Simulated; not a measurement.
The same path of a periodic cell of 15 atoms, Ag₁₂H₂N (surface Ag(111), adsorbate NH2) was run twice with different band settings. Lost on the way: Ag5–Ag9, Ag7–Ag9, Ag8–Ag9, N13–H14. Made: Ag9–N13, Ag9–H14, Ag11–H14, Ag12–H14.

All numbers below come from DFT PBE, scalar-relativistic, plane waves, PAW. Settings: cutoff 420 eV, k mesh 3x3x1, gaussian smearing 0.15 eV, no spin polarisation.

Relaxed end points:

```xyz
15
Lattice="5.7841 0.0000 0.0000 2.8921 5.0092 0.0000 0.0000 0.0000 16.7227" Properties=species:S:1:pos:R:3
Ag 1.446 0.835 1.000
Ag 4.338 0.835 1.000
Ag 2.892 3.339 1.000
Ag 5.784 3.339 1.000
Ag 0.000 1.699 3.554
Ag 2.892 1.688 3.431
Ag 1.458 4.154 3.415
Ag 4.326 4.154 3.415
Ag 0.000 -0.035 5.768
Ag 2.892 -0.076 5.710
Ag 1.410 2.452 5.993
Ag 4.375 2.451 5.993
N 2.892 2.495 7.641
H 2.892 3.318 8.243
H 2.892 1.675 8.249
```

```xyz
15
Lattice="5.7841 0.0000 0.0000 2.8921 5.0092 0.0000 0.0000 0.0000 16.7227" Properties=species:S:1:pos:R:3
Ag 1.446 0.835 1.000
Ag 4.338 0.835 1.000
Ag 2.892 3.339 1.000
Ag 5.784 3.339 1.000
Ag 0.001 1.661 3.513
Ag 2.893 1.678 3.462
Ag 1.457 4.169 3.526
Ag 4.330 4.169 3.527
Ag 0.003 0.142 6.944
Ag 2.894 -0.022 5.833
Ag 1.408 2.443 5.875
Ag 4.382 2.442 5.876
N 2.895 3.127 7.258
H 5.788 1.858 7.022
H 2.894 2.733 8.201
```

Common settings: climbing image yes; spring 5.0 eV/Å²; optimiser quadratic models (default); end points relaxed; atoms held 1 to 4.

| run | movable images | start path | force threshold | iteration limit |
| --- | --- | --- | --- | --- |
| 1 | 5 | IDPP | 0.03 eV/Å | 63 |
| 2 | 1 | default | 0.05 eV/Å | 50 |

(1) What does each run give, and how far can it be trusted?

Answers

(1) Run 1: converged after 47 iterations, highest image 2.327 eV above the first end. The profile has 2 maxima (images 1, 4) with wells between them (image 2): this band takes more than one step, which may be the mechanism or a detour left from its start path. Neighbouring images differ by up to 2.2 eV, so the band resolves the path poorly. By the program's own check the climbing image is of a kind that is not told: the force calls were inconclusive, a negative curvature could not be distinguished from the path's own, the only one lies far off the path, or fixed occupations may fill a level only in part (lowest curvatures found: -3.39 and 0.07 eV/Å²).
Run 2: converged after 23 iterations, highest image 2.356 eV above the first end. Neighbouring images differ by up to 2.4 eV, so the band resolves the path poorly. The order of the point at the top wasn't checked. So few images can step over the top or miss a turn of the path.
Limits of this set-up: coarse k mesh, thin slab, slab without dipole correction, odd electron count without spin, a typed lattice constant that wasn't relaxed here.

Wall time of the runs with 15 atoms in the input: PBE relaxation (2 runs), 51 to 74 s each; PBE path search (2 runs), 3 to 36 min each. They ran on 4 threads of Intel Xeon Platinum 8488C (Sapphire Rapids). Launch command: `dft run input.yaml --threads 4 --pin off --max-ram 10240MiB --backend cpu --events-out ev --progress --plain --runs-dir out`. Each time covers all that its run computed. The hosts were shared, and the program was a development build.
